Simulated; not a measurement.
Computed with an electronic-structure code on PBE0-D4/def2-TZVP structures; ΔE is electronic, products minus reactants. CBS: MP2 limit from def2 TZ/QZ plus the TZ coupled-cluster correction, frozen cores. This one scheme is used for every species. Functionals use def2-TZVPP. B3LYP here is the variant with VWN-RPA as its local correlation; programs differ in this. One conformer a species, not always the lowest.

Reaction (formal exchange of groups at a C–N bond): `CC(N)BF` + SiH₄ → `CC([SiH3])BF` + NH₃

```json
{"level": "r2SCAN", "ΔE (eV)": "-0.85"}
{"level": "B3LYP", "ΔE (eV)": "-0.75"}
{"level": "HF/def2-QZVPP", "ΔE (eV)": "-0.68"}
{"level": "CCSD/CBS(def2)", "ΔE (eV)": "-0.84"}
```

Task: What does CCSD(T)/CBS give? (An estimate is asked.)

Result: Computed: -0.86 eV. The listed levels differ from it by 0.01, 0.11, 0.18, 0.02 eV.

Largest T1 diagnostic among the species: 0.012.

In def2-TZVPP, CCSD(T) changes the Hartree–Fock value by −0.16 eV (the triples alone add −0.02 eV) and MP2 changes it by −0.23 eV. The D4 term adds −0.05 eV with B3LYP and −0.03 eV with PBE0; it sums over pairs of atoms, weighted by their polarisabilities, and B3LYP, whose exchange is more repulsive, gets the larger term.

CCSD(T)/CBS has its own doubt, a few kJ/mol and more with outer-core shells, so smaller differences from it don't rank the levels.

Wall times of runs on species here (4 to 13 atoms): PBE0-D4/def2-TZVPP single point (4 runs), 0.45 to 3.2 s each; CCSD(T)/def2-TZVPP single point (4 runs), 1 s to 2.6 min each. They ran on 2 to 4 threads of various AMD EPYC, Arm Neoverse and Intel Xeon processors (where recorded). Some hosts were shared, so the times are rough. The program was a development build.
